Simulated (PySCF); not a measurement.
# Partial charges of `CC[O][Al]1[CH2]CC[CH2]1`

Compound: C₆H₁₃AlO.
SMILES with atom numbers: `[CH3:1][CH2:2][O:3][Al:4]1[CH2:5][CH2:6][CH2:7][CH2:8]1` (hydrogens: H9, H10, H11 on C1; H12, H13 on C2; H14, H15 on C5; H16, H17 on C6; H18, H19 on C7; H20, H21 on C8)

Structure used (PBE0-D3(BJ)/def2-SVP), in Å, numbered top down from 1:
```xyz
21
C6H13AlO angstrom
C      3.1056    0.9383   -0.2524
C      2.9226   -0.2077    0.7243
O      1.6590   -0.7829    0.6633
Al     0.0189   -0.4808    0.3587
C     -1.4663   -1.7550    0.2811
C     -2.6488   -0.7659    0.2930
C     -2.3187    0.5186   -0.4928
C     -1.0038    1.1562   -0.0027
H      2.3907    1.7515   -0.0471
H      2.9452    0.5964   -1.2874
H      4.1224    1.3556   -0.1860
H      3.6784   -0.9892    0.5221
H      3.1217    0.1511    1.7527
H     -1.4422   -2.3138   -0.6733
H     -1.5323   -2.5110    1.0781
H     -3.5748   -1.2180   -0.1024
H     -2.8738   -0.4824    1.3381
H     -2.2147    0.2505   -1.5611
H     -3.1690    1.2207   -0.4409
H     -1.1770    1.7092    0.9402
H     -0.5893    1.8845   -0.7166
```

Density: PBE0/pcSseg-1 (PySCF); schemes: Mulliken, IAO, Hirshfeld and ESP-fitted. The structure is a single PBE0-D3(BJ)/def2-SVP conformer in the gas phase; no vibrational or solvent corrections.

Question: Do the Mulliken, IAO, Hirshfeld and ESP-fitted schemes agree on where the charge is highest?

Answer: All schemes agree: Mulliken Al4 (+1.103); IAO Al4 (+1.100); Hirshfeld Al4 (+0.582); ESP-fitted Al4 (+0.960).

Question: Which atoms carry the lowest charge in the Mulliken, IAO, Hirshfeld and ESP-fitted schemes?

Answer: The schemes don't all agree: Mulliken O3 (-0.742); IAO C8 (-0.640); Hirshfeld O3 (-0.301); ESP-fitted O3 (-0.745).

Question: At which atom do the 4 schemes differ most?

Answer: At Al4: from +0.582 (Hirshfeld) to +1.103 e (Mulliken), 0.521 e apart.

Question: What partial charge does each atom carry?

Answer: In e:

```
atom                    environment  Mulliken     IAO  Hirshfeld  ESP-fitted
  C1                  methyl carbon    -0.356  -0.422     -0.122      -0.339
  C2     sp3 carbon bound to oxygen    +0.100  -0.021     +0.006      +0.479
  O3      oxygen bonded to Al and C    -0.742  -0.634     -0.301      -0.745
 Al4  aluminium bonded to 2 C and O    +1.103  +1.100     +0.582      +0.960
  C5                ring CH2 carbon    -0.598  -0.627     -0.222      -0.598
  C6                ring CH2 carbon    -0.240  -0.241     -0.073      +0.180
  C7                ring CH2 carbon    -0.236  -0.241     -0.073      -0.059
  C8                ring CH2 carbon    -0.611  -0.640     -0.226      -0.352
  H9                methyl hydrogen    +0.126  +0.137     +0.039      +0.057
 H10                methyl hydrogen    +0.116  +0.136     +0.039      +0.093
 H11                methyl hydrogen    +0.116  +0.141     +0.045      +0.072
 H12             methylene hydrogen    +0.102  +0.131     +0.035      -0.028
 H13             methylene hydrogen    +0.098  +0.122     +0.034      -0.033
 H14             methylene hydrogen    +0.136  +0.139     +0.027      +0.114
 H15             methylene hydrogen    +0.139  +0.145     +0.030      +0.107
 H16             methylene hydrogen    +0.124  +0.130     +0.033      -0.024
 H17             methylene hydrogen    +0.115  +0.119     +0.031      -0.016
 H18             methylene hydrogen    +0.114  +0.119     +0.031      +0.021
 H19             methylene hydrogen    +0.123  +0.130     +0.033      +0.013
 H20             methylene hydrogen    +0.136  +0.137     +0.025      +0.051
 H21             methylene hydrogen    +0.137  +0.141     +0.026      +0.047
```

Mean size of the charges over all atoms: IAO 0.269 e, Mulliken 0.265 e, ESP-fitted 0.209 e, Hirshfeld 0.097 e. Each set sums to the total charge, 0, to within 0.001 e. The Hirshfeld scheme weights the molecular density at each point by an atom's share of the summed free-atom densities.

Question: How closely do the schemes follow one another over all atoms?

Answer: Correlation coefficient and root-mean-square difference: Mulliken with IAO 0.99, 0.041 e; Mulliken with Hirshfeld 0.98, 0.216 e; IAO with Hirshfeld 0.97, 0.217 e; Mulliken with ESP-fitted 0.90, 0.163 e; Hirshfeld with ESP-fitted 0.90, 0.203 e; IAO with ESP-fitted 0.87, 0.186 e.

Question: Sum the charges by element, for elements with more than one atom.

Answer: 
| element | atoms | Mulliken | IAO | Hirshfeld | ESP-fitted |
| --- | --- | --- | --- | --- | --- |
| C | 6 | -1.942 | -2.192 | -0.710 | -0.690 |
| H | 13 | +1.581 | +1.727 | +0.429 | +0.475 |

Timing: the PBE0/pcSseg-1 NMR shielding run behind this (21 atoms in its input) took 68 s of wall time on one thread of Arm Neoverse N1, with a peak memory of 0.9 GiB. The host was shared, so the time is rough.
